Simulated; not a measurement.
Mc69+, 46 electrons, occupied as [Kr] 4d10 (not the ground configuration).

Method: scalar-relativistic Kohn-Sham, PBEsol, spin-polarised, spherical densities, point nucleus; computed with a radial shooting solver on a logarithmic mesh with Libxc functionals.

Energy parts (hartree):
part                        energy
total                  -46650.9869
kinetic                 66626.1297
electron-nucleus      -120896.8954
Hartree                  8153.4001
exchange-correlation     -533.6212

Orbitals (lengths in bohr, moments of r in powers of bohr):
orbital  occ.  eigenvalue (hartree)       <r>      <r^2>
1s          2             -7837.265  0.009178  0.0001247
2s          2             -1739.302   0.03870   0.001811
2p          6             -1305.372   0.04012   0.001988
3s          2             -576.9790    0.1011    0.01177
3p          6             -460.9643    0.1119    0.01457
3d         10             -398.6593    0.1034    0.01243
4s          2             -259.5240    0.2069    0.04832
4p          6             -218.7091    0.2304    0.06024
4d         10             -194.1720    0.2315    0.06138
4f          0             -175.5182    0.2111    0.05024
5s          0             -145.3921    0.3610     0.1458
5p          0             -127.4934    0.3974     0.1774

The highest occupied level is 4d at -5283.7 eV. Summed over all electrons, <r^2> = 1.323 bohr^2, which gives a Langevin (diamagnetic) susceptibility term of -1.05 x 10^-6 cm^3/mol.

The calculation behind this took 0.2 s of wall time on one thread (processor not recorded).
